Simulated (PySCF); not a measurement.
CH8AlNO2Si. Atoms are numbered in the order given.

```xyz
14

Si     0.6058    -2.0165     0.0000
N     -0.4326    -0.6259     0.0000
C     -1.8726    -0.8790     0.0000
Al     0.1590     1.0610     0.0000
O      1.7972     1.5035     0.0000
O     -1.0418     2.2614     0.0000
H      0.3971    -2.8839     1.2050
H      2.0194    -1.5230     0.0000
H      0.3971    -2.8839    -1.2050
H     -2.4367     0.0660     0.0000
H     -2.1922    -1.4517    -0.8903
H     -2.1922    -1.4517     0.8903
H      2.5412     0.9006     0.0000
H     -0.8618     3.2019     0.0000
```
Charge 0, spin multiplicity 1.

Coordinates come from a PBE0-D3(BJ)/def2-SVP optimisation. The structure was generated by enumeration; whether it is a known compound was not checked. One conformer was computed; it need not be the lowest.

Level of theory: CAM-B3LYP/def2-TZVP (PySCF).

ESP charges are fitted to the potential on shells at 1.4 to 2.0 van der Waals radii. Atomic charges (e):

| atom | meta-Löwdin | IAO | Löwdin | Mulliken | ESP fit |
|---|---|---|---|---|---|
| Si1 | 0.64 | 0.80 | 0.21 | 0.28 | 0.17 |
| N2 | -0.69 | -0.84 | -0.08 | (withheld) | -0.38 |
| C3 | -0.21 | -0.28 | -0.33 | -0.32 | -0.35 |
| Al4 | 1.18 | 1.32 | -0.15 | 0.59 | 1.16 |
| O5 | -0.79 | -0.84 | -0.12 | (withheld) | -0.88 |
| O6 | -0.79 | -0.84 | -0.12 | (withheld) | -0.85 |
| H7 | -0.12 | -0.16 | -0.05 | (withheld) | -0.04 |
| H8 | -0.12 | -0.15 | -0.04 | (withheld) | -0.08 |
| H9 | -0.12 | -0.16 | -0.05 | (withheld) | -0.04 |
| H10 | 0.12 | 0.15 | 0.13 | (withheld) | 0.14 |
| H11 | 0.10 | 0.13 | 0.11 | (withheld) | 0.13 |
| H12 | 0.10 | 0.13 | 0.11 | (withheld) | 0.13 |
| H13 | 0.35 | 0.37 | 0.18 | 0.31 | 0.44 |
| H14 | 0.35 | 0.37 | 0.18 | 0.32 | 0.45 |

**Question.** Complete the blanks. (An estimate is asked for; the answer gives what the named calculation found.)

**Answer.** 
- N2, Mulliken: -0.25
- O5, Mulliken: -0.55
- O6, Mulliken: -0.56
- H7, Mulliken: -0.06
- H8, Mulliken: -0.09
- H9, Mulliken: -0.06
- H10, Mulliken: 0.15
- H11, Mulliken: 0.12
- H12, Mulliken: 0.12
